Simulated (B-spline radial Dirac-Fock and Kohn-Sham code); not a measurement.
## Pu: N5-O23O23 lines in intermediate coupling

System: neutral plutonium in the configuration [Rn] 5f7 7s1 (an excited configuration).

Input file task.json (cfg lists n, l and occupation; rrms is the nuclear radius in fm):

```json
{"items": [{
  "Z": 94,
  "q": 0,
  "cfg": [[1, 0, 2], [2, 0, 2], [2, 1, 6], [3, 0, 2], [3, 1, 6], [3, 2, 10], [4, 0, 2], [4, 1, 6], [4, 2, 10], [4, 3, 14], [5, 0, 2], [5, 1, 6], [5, 2, 10], [5, 3, 7], [6, 0, 2], [6, 1, 6], [7, 0, 1]],
  "A": 244,
  "rrms": 5.8948,
  "do": ["binding", "quiet", "double"]
}]}
```

Run with: `python xray_run.py task.json out`

These are calculated numbers from a B-spline atomic structure program; the model is Dirac-Fock ΔSCF + Breit + QED. The two-hole levels come from diagonalising the Coulomb interaction among the jj configurations; intensities are independent-particle Coulomb rates. Kinetic energies are from the vacuum level. Correlation energy is missing from these numbers. Open outer shells are spectators and are not coupled to the holes.

```
kinetic energy (eV)  J  leading jj holes (weight)  leading LS term (weight)
              216.4  0                O2O2 (1.00)                ³P0 (0.63)
              280.5  2                O2O3 (1.00)                ¹D2 (0.70)
              283.4  1                O2O3 (1.00)                ³P1 (1.00)
              339.6  0                O3O3 (1.00)                ¹S0 (0.63)
              345.1  2                O3O3 (1.00)                ³P2 (0.70)
```

The intensity is shared as follows: 280.5 eV 71.0 %, 345.1 eV 19.9 %, 216.4 eV 5.6 %, 283.4 eV 2.2 %, 339.6 eV 1.3 %.

The strongest line, by its leading LS label ¹D2, lies at 280.5 eV. The mean weight of the leading component is 1.00 in jj and 0.73 in LS coupling, so jj labels describe these levels better.
